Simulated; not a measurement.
The structure below was handed to an optimiser as a first guess. [disilylmethane]+ (intended: bonds 2 C–H, 2 C–Si, 6 H–Si), every atom displaced at random, sigma 0.10 A.

```xyz
11

Si     1.6163     0.6821    -0.1056
C      0.1704    -0.8015    -0.2692
Si    -1.5409    -0.4573     0.2358
H      2.7706     0.3686    -0.1470
H      1.1179     1.6189    -0.9494
H      1.2680     1.3647     1.3225
H      0.5333    -1.5448     0.7033
H      0.3269    -1.1082    -1.1586
H     -1.9281     0.7401    -1.0248
H     -1.8511     0.4447     1.4379
H     -2.4834    -1.3074    -0.0449
```
Charge +1, spin multiplicity 2.

**Question.** Describe the outcome of relaxing it with PBE0/def2-TZVP, unrestricted.

**Answer.** After 19 energy evaluations the energy has fallen by 89.7 kcal/mol and the intended bonds are there. Against the start: Newly counted as bonds: Si3–H9 (1.78 → 1.48 Å). The end point (C2): minimum.

Final geometry:
```xyz
11

Si     1.2357     0.8094    -0.1082
C      0.2819    -0.9130    -0.1560
Si    -1.4606    -0.0814     0.2327
H      2.5314     0.1058     0.1603
H      1.1093     1.4400    -1.4317
H      0.7666     1.6367     1.0214
H      0.5085    -1.6270     0.6368
H      0.4114    -1.3525    -1.1458
H     -1.6303     1.1648    -0.5412
H     -1.5783     0.0749     1.6912
H     -2.1757    -1.2578    -0.3594
```

Another start of this set ends 18.6 kcal/mol lower at this level (CH5Si + H3Si, closest contact Si···Si 2.67 Å; Cs). At the end point <S²> = 0.76. Bonds are judged by distance (1.2 times the sum of covalent radii, 1.32 for bridging hydrogen, 1.5 where pieces are held stiffly; atoms across a flat four-ring of two O, N, S or halogen bridges, and doubly bridged s-block atoms, are not joined).

The first relaxation and Hessian took very roughly 6 core-minutes.
